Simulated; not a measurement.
The numbers below are computed, except where a source is named.
All-electron atom: Bh+ in [Rn] 5f14 6d4 7p2 (not the ground configuration). Code: a radial shooting solver on a logarithmic mesh with Libxc functionals. Model: scalar-relativistic Kohn-Sham, PBE, spin-unpolarised, spherical densities, point nucleus. Some entries of the table are withheld. Estimate them.

| orbital | occ. | eigenvalue (hartree) | r(max) (bohr) | <1/r> (bohr^-1) |
|---|---|---|---|---|
| 1s | 2 | -6277.103 | 0.005884 | (1) |
| 2s | 2 | -1250.180 | 0.03729 | 39.96 |
| 2p | 6 | -963.5429 | 0.03390 | 29.46 |
| 3s | 2 | -330.7273 | 0.1073 | 14.35 |
| 3p | 6 | -253.8345 | 0.1147 | 11.50 |
| 3d | 10 | -203.6142 | 0.09468 | (2) |
| 4s | 2 | -92.13662 | 0.2379 | 6.273 |
| 4p | 6 | -67.26290 | 0.2632 | 5.191 |
| 4d | 10 | -48.12715 | 0.2657 | 4.661 |
| 4f | 14 | -29.68120 | 0.2251 | 4.313 |
| 5s | 2 | -22.97535 | 0.4777 | 2.942 |
| 5p | 6 | -14.84392 | (3) | 2.432 |
| 5d | 10 | -8.05047 | 0.6003 | 2.063 |
| 6s | 2 | -4.10987 | 0.9718 | 1.289 |
| 6p | 6 | -2.09441 | 1.187 | 0.9854 |
| 5f | 14 | -1.82572 | 0.6859 | 1.576 |
| 6d | 4 | -0.59298 | 1.610 | 0.6454 |
| 7p | 2 | -0.32245 | 3.213 | 0.3377 |

Answer. 
(1) 1s <1/r> (bohr^-1): 169.8
(2) 3d <1/r> (bohr^-1): 10.43
(3) 5p r(max) (bohr): 0.5431

The run behind this took 0.3 s on one thread (processor not recorded).
